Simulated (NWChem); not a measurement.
# C$_{4}$H$_{4}$O$_{2}$; SMILES O1C(=C=C)OC1

```xyz
10

C      0.0000     0.0000     2.6489
C      0.0000     0.0000     1.3400
C      0.0000     0.0000     0.0379
O      0.0000     1.0292    -0.8972
C      0.0000     0.0000    -1.8953
O      0.0000    -1.0292    -0.8972
H      0.9236     0.0000     3.2314
H     -0.9236     0.0000     3.2314
H     -0.9092     0.0000    -2.5070
H      0.9092     0.0000    -2.5070
```
Atoms are numbered in this order, from 1.

Computed with NWChem. Pople sets run with spherical d functions. The geometry was optimised at B3LYP/6-31G* (spherical d). Level: B3LYP/6-31G* with SMD (1 M gas to 1 M solution), gas-phase geometry.

### Question
What does the run give for solvent toluene? Quantities: solvation free energy (kcal/mol); cavity-dispersion-structure term (kcal/mol); dipole in solution (D).

### Answer
```json
{
  "solvation free energy (kcal/mol)": "-3.6",
  "cavity-dispersion-structure term (kcal/mol)": "-1.1",
  "dipole in solution (D)": "0.93"
}
```
